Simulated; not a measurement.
Species: La44+. Configuration: [Ne] 3s2 3d1 (not the ground configuration).

Calculated with a radial shooting solver on a logarithmic mesh with Libxc functionals: scalar-relativistic Kohn-Sham, PBEsol, spin-polarised, spherical densities, finite nucleus; open shells are filled with parallel spins first (spin-orbit coupling, left out, can overturn this in heavy ions); Fermi nuclear charge, rms radius 4.855 fm.

Energy parts (hartree):
part                       energy
total                  -6646.1858
kinetic                 7114.7772
electron-nucleus      -14405.0943
Hartree                  750.2415
exchange-correlation    -106.1102

Orbitals (lengths in bohr, moments of r in powers of bohr; r(max) is where P^2 peaks; r(90%) holds 90 % of the orbital's charge):
| orbital | occ. | eigenvalue (hartree) | <r^2> | r(90%) | r(max) | <r^4> |
|---|---|---|---|---|---|---|
| 1s up | 1 | -1530.578 | 0.0008530 | 0.0452 | 0.01608 | 1.913e-06 |
| 1s down | 1 | -1530.576 | 0.0008530 | 0.0452 | 0.01608 | 1.913e-06 |
| 2s up | 1 | -327.7008 | 0.01319 | 0.163 | 0.09028 | 0.0002944 |
| 2s down | 1 | -327.4969 | 0.01317 | 0.163 | 0.09025 | 0.0002937 |
| 2p up | 3 | -305.3778 | 0.01041 | 0.150 | 0.07242 | 0.0002106 |
| 2p down | 3 | -305.2251 | 0.01040 | 0.150 | 0.07240 | 0.0002100 |
| 3s up | 1 | -131.6779 | 0.07410 | 0.370 | 0.2424 | 0.007991 |
| 3s down | 1 | -131.3278 | 0.07427 | 0.370 | 0.2426 | 0.008028 |
| 3d up | 1 | -117.3669 | 0.05447 | 0.330 | 0.1848 | 0.004871 |
| 3d down | 0 | -116.9655 | 0.05458 | 0.331 | 0.1848 | 0.004897 |

The highest occupied level is 3d up at -3193.7 eV. The spin density at the nucleus is -6.77 e/bohr^3 (1s -1.00, 2s -24.85, 3s 19.09). The electron density at the nucleus is 3.66e+05 e/bohr^3 (large components only).

The run behind this needed 0.1 s (wall time) on one thread (processor not recorded).
